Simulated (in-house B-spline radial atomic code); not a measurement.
**Removing one electron from Es³⁷⁺**

Closed shell [Kr] 4d10 4f14 5s2. Computed with an all-electron radial atomic-structure program (B-spline basis): Koopmans values of Dirac-Hartree-Fock plus a diagonal self-energy, in second order or with its direct term screened (direct RPA, with the hole-particle interaction, or full time-dependent Hartree-Fock), linearised in energy; no-pair Dirac-Coulomb Hamiltonian, finite nucleus. Shifts add to the Koopmans value (the ΔSCF shift is orbital relaxation alone); the final value takes TDHF screening with Breit and QED.

Command:
```bash
python run_mb.py task.json out
```
Settings (nuclear radius in fm, box in bohr, cutoff in hartree):
```
basis_form          2
Z                   99
core_configuration  [Kr] 4d10 4f14 5s2
rms_radius          5.85048
mass_number         252
speed_of_light      137.036
box_radius          3.106
lmax                7
intervals           57
virtual_cutoff      39204.0
```

Time taken, with all properties: 80 s on 1 thread of Arm Neoverse V2, with other jobs on the host.

Energies in eV:

| subshell | Koopmans | ΔSCF shift | second order | direct RPA | hole-particle | TDHF | Breit + QED | final |
| --- | --- | --- | --- | --- | --- | --- | --- | --- |
| 5s1/2 | 1485.05 | -0.527 | ? | ? | ? | ? | ? | ? |

What does the self-energy do to 5s1/2?

It shifts the removal energy by 3.363 eV in second order, 2.650 with direct RPA, 2.848 with the hole-particle term and 2.926 with TDHF screening (quasi-particle weight 0.995); Breit and QED add -2.898 eV. The final value is 1485.08 eV, against 1480 ± 70 eV (NIST, tabulated theory).
